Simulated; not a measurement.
C2H6BrGaS, SMILES `C[CH2][Ga]([SH])[Br]` from Hartree–Fock to CCSD(T)

Cartesian coordinates in Å:
```
C -0.675 -1.444 0.411
C -0.965 0.048 0.305
Ga 0.556 1.112 -0.329
S 2.511 0.248 -0.841
Br 0.392 3.394 -0.587
H -0.394 -1.872 -0.554
H 0.143 -1.650 1.105
H -1.551 -1.992 0.768
H -1.795 0.249 -0.378
H -1.262 0.469 1.270
H 3.040 1.438 -1.172
```

The species carries charge 0 and has multiplicity 1. Correlated methods include outer-core shells of Br, Ga, which these sets cover unevenly. Scalar relativity is left out up to krypton. The geometry is a stationary point of PBE0-D4/def2-TZVP. It is one conformer, not always the lowest. Frozen core, restricted reference, the Gaussian-basis code of the program.

```csv
basis,HF (Eh),MP2 corr.
def2-SVP,-4971.79250,-0.85951
def2-TZVPP,-4972.58096,-1.02730
def2-QZVPP,-4972.68474,-1.63120
```

(1) Estimate the CCSD correlation energy and the (T) correction in each basis where they were run (hartree).

## Answers

(1) 
```json
{"basis": "def2-SVP", "CCSD corr.": "-0.89547", "(T)": "-0.02648"}
```

Wall-clock times of runs on this molecule (11 atoms): PBE0-D4/def2-SVP single point, 2.5 s; MP2/def2-TZVPP single point, 8 s; MP2/def2-QZVPP single point, 65 s; PBE0-D4/def2-TZVP vibrational analysis, 6.1 min. They ran on 4 threads of Arm Neoverse V1. The hosts were shared, so the times are rough. The program was a development build.
